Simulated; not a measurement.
The dubnium ion Db2+, 103 electrons, occupied as [Rn] 5f14 6d2 7s1.

All-electron calculation, scalar-relativistic Kohn-Sham, AM05, spin-polarised, spherical densities, finite nucleus; open shells are filled with parallel spins first (spin-orbit coupling, left out, can overturn this in heavy ions); Fermi nuclear charge, rms radius 5.96 fm (estimated from 0.836 A^(1/3) + 0.57 fm). Program: a radial shooting solver on a logarithmic mesh with Libxc functionals.

Energy parts (hartree):
| part | energy |
|---|---|
| total | -39429.9094 |
| kinetic | 49610.8559 |
| electron-nucleus | -102738.4750 |
| Hartree | 14283.3497 |
| exchange-correlation | -585.6399 |

Orbitals (lengths in bohr, moments of r in powers of bohr; r(90%) holds 90 % of the orbital's charge):
| orbital | occ. | eigenvalue (hartree) | <r^4> | <r^2> | <1/r> | r(90%) |
|---|---|---|---|---|---|---|
| 1s up | 1 | -5936.405 | 9.333e-08 | 0.0001758 | 159.6 | 0.0208 |
| 1s down | 1 | -5936.404 | 9.333e-08 | 0.0001758 | 159.6 | 0.0208 |
| 2s up | 1 | -1172.189 | 0.00001187 | 0.002578 | 37.70 | 0.0730 |
| 2s down | 1 | -1172.187 | 0.00001187 | 0.002578 | 37.70 | 0.0730 |
| 2p up | 3 | -919.2428 | 0.00001276 | 0.002516 | 28.71 | 0.0743 |
| 2p down | 3 | -919.2412 | 0.00001276 | 0.002516 | 28.71 | 0.0743 |
| 3s up | 1 | -308.5628 | 0.0004187 | 0.01662 | 13.65 | 0.177 |
| 3s down | 1 | -308.5621 | 0.0004187 | 0.01662 | 13.65 | 0.177 |
| 3p up | 3 | -240.3344 | 0.0005662 | 0.01902 | 11.19 | 0.192 |
| 3p down | 3 | -240.3337 | 0.0005661 | 0.01902 | 11.19 | 0.192 |
| 3d up | 5 | -192.9648 | 0.0004480 | 0.01607 | 10.19 | 0.181 |
| 3d down | 5 | -192.9637 | 0.0004480 | 0.01607 | 10.19 | 0.181 |
| 4s up | 1 | -85.04165 | 0.007963 | 0.07476 | 5.989 | 0.368 |
| 4s down | 1 | -85.04022 | 0.007963 | 0.07476 | 5.989 | 0.368 |
| 4p up | 3 | -62.88827 | 0.01207 | 0.09135 | 5.036 | 0.409 |
| 4p down | 3 | -62.88681 | 0.01207 | 0.09135 | 5.036 | 0.409 |
| 4d up | 5 | -44.84460 | 0.01471 | 0.09850 | 4.530 | 0.431 |
| 4d down | 5 | -44.84292 | 0.01471 | 0.09850 | 4.530 | 0.431 |
| 4f up | 7 | -27.18634 | 0.01414 | 0.09108 | 4.186 | 0.428 |
| 4f down | 7 | -27.18481 | 0.01414 | 0.09108 | 4.186 | 0.428 |
| 5s up | 1 | -20.88346 | 0.1226 | 0.2968 | 2.808 | 0.725 |
| 5s down | 1 | -20.88049 | 0.1226 | 0.2968 | 2.808 | 0.725 |
| 5p up | 3 | -13.64429 | 0.2153 | 0.3899 | 2.348 | 0.836 |
| 5p down | 3 | -13.64163 | 0.2153 | 0.3899 | 2.348 | 0.836 |
| 5d up | 5 | -7.29854 | 0.3980 | 0.5167 | 1.984 | 0.977 |
| 5d down | 5 | -7.29558 | 0.3971 | 0.5164 | 1.984 | 0.977 |
| 6s up | 1 | -3.73674 | 2.713 | 1.378 | 1.207 | 1.57 |
| 6s down | 1 | -3.71956 | 2.657 | 1.366 | 1.212 | 1.57 |
| 6p up | 3 | -2.01403 | 7.411 | 2.230 | 0.9209 | 2.03 |
| 6p down | 3 | -1.97494 | 7.049 | 2.180 | 0.9316 | 2.00 |
| 5f up | 7 | -1.51103 | 1.798 | 0.9678 | 1.464 | 1.40 |
| 5f down | 7 | -1.50087 | 1.704 | 0.9506 | 1.471 | 1.39 |
| 7s up | 1 | -0.79177 | 97.47 | 8.249 | 0.4618 | 3.87 |
| 6d up | 2 | -0.71691 | 46.76 | 5.333 | 0.5857 | 3.24 |
| 7s down | 0 | -0.70930 | 113.3 | 8.782 | 0.4496 | 4.03 |
| 6d down | 0 | -0.64135 | 49.86 | 5.385 | 0.5922 | 3.29 |

The highest occupied level is 6d up at -19.508 eV. Spin moment in Bohr magnetons: 3. Summed over all electrons, <r^2> = 59.70 bohr^2, which gives a Langevin (diamagnetic) susceptibility term of -47.3 x 10^-6 cm^3/mol. The electron density at the nucleus is 2.13e+07 e/bohr^3 (large components only).

Timing: the calculation behind this needed 0.51 s of wall time on one thread (processor not recorded).
